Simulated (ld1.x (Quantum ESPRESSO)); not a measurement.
Logarithmic derivatives: C (Z = 6), PAW

* Element: carbon
* Generator: ld1.x (Quantum ESPRESSO) 7.5
* Type: PAW
* Functional: PBE
* Relativity: scalar-relativistic
* Frozen core: [He]
* Valence charge: 4
* Reference configuration: 2s2 2p2
* Partial waves: 2s (bound): rcut 0.95, rcutus 1.20 bohr; 2s channel at -0.4 Ry: rcut 0.95, rcutus 1.20 bohr; 2p (bound): rcut 1.85, rcutus 2.05 bohr; 2p channel at 2.3 Ry: rcut 1.85, rcutus 2.05 bohr; 3d channel at 0.35 Ry: rcut 1.40, rcutus 1.70 bohr; 3d channel at 0.95 Ry: rcut 1.40, rcutus 1.70 bohr
* Local potential: all-electron potential smoothed inside 0.90 bohr (lloc = -1)
* Core correction: a·sin(br)/r model core, default radius (ld1.x builds one for every PAW set, though the input has nlcc=.false.)
* Augmentation charge: PSQ, radius 1.05 bohr

The phase is arctan(r·u′/u) with u = r·R(r), unwrapped; energies in Ry, scanned from -3 to 5 Ry. A pole is an energy at which the radial function vanishes at the test radius. The pseudo phase is shifted by a multiple of π to meet the all-electron one at the reference energy, and phase errors are pseudo minus all-electron; the curves can meet again beyond the range given. Levels narrower than the energy grid can be missing from the lists of poles.

```json
{"channel": "s", "radius (bohr)": "2.26", "reference energy (Ry)": "-1.01", "poles, all-electron": "-0.33", "poles, pseudo": "-0.33", "unbroken range about the reference energy with phases within 0.05 rad": "the whole range", "phase error 1 Ry above the reference energy (rad)": "-0.000"}
{"channel": "p", "radius (bohr)": "2.26", "reference energy (Ry)": "-0.39", "poles, all-electron": "0.30", "poles, pseudo": "2.03", "unbroken range about the reference energy with phases within 0.05 rad": "-0.5 to -0.1", "phase error 1 Ry above the reference energy (rad)": "+0.176"}
{"channel": "d", "radius (bohr)": "2.26", "reference energy (Ry)": "0.35", "poles, all-electron": "4.21", "poles, pseudo": "4.19", "unbroken range about the reference energy with phases within 0.05 rad": "the whole range", "phase error 1 Ry above the reference energy (rad)": "-0.000"}
```

The ghost test of this file was not conclusive. Its overlap operator is not positive definite in a basis up to 400 Ry (lowest eigenvalue p -7.21, d -976.19), so the file is unfit for use: the generalised eigenproblem breaks down once the basis is large enough, and its test numbers describe a broken file.

Phases in the p channel:

| E (Ry) | all-electron | pseudo |
| --- | --- | --- |
| -3.00 | 1.294 | 1.332 |
| -2.76 | 1.279 | 1.321 |
| -2.52 | 1.261 | 1.308 |
| -2.28 | 1.239 | 1.292 |
| -2.04 | 1.211 | 1.272 |
| -1.80 | 1.175 | 1.244 |
| -1.56 | 1.124 | 1.204 |
| -1.32 | 1.047 | 1.142 |
| -1.08 | 0.916 | 1.030 |
| -0.84 | 0.646 | 0.780 |
| -0.60 | -0.005 | 0.078 |
| -0.36 | -0.876 | -0.875 |
| -0.12 | -1.297 | -1.254 |
| 0.12 | -1.486 | -1.398 |
| 0.36 | -1.593 | -1.464 |
| 0.60 | -1.667 | -1.493 |
| 0.84 | -1.728 | -1.497 |
| 1.08 | -1.782 | -1.477 |
| 1.32 | -1.838 | -1.427 |
| 1.56 | -1.901 | -1.338 |
| 1.80 | -1.977 | -1.256 |
| 2.04 | -2.078 | -1.611 |
| 2.28 | -2.221 | -2.220 |
| 2.52 | -2.444 | -2.287 |
| 2.76 | -2.796 | -2.267 |
| 3.00 | -3.275 | -2.252 |
| 3.24 | -3.722 | -2.252 |
| 3.48 | -4.025 | -2.265 |
| 3.72 | -4.214 | -2.290 |
| 3.96 | -4.336 | -2.326 |
| 4.20 | -4.421 | -2.374 |
| 4.44 | -4.482 | -2.434 |
| 4.68 | -4.529 | -2.509 |
| 4.92 | -4.566 | -2.601 |

The run behind this took 1.5 s of wall time on one thread (processor not recorded).
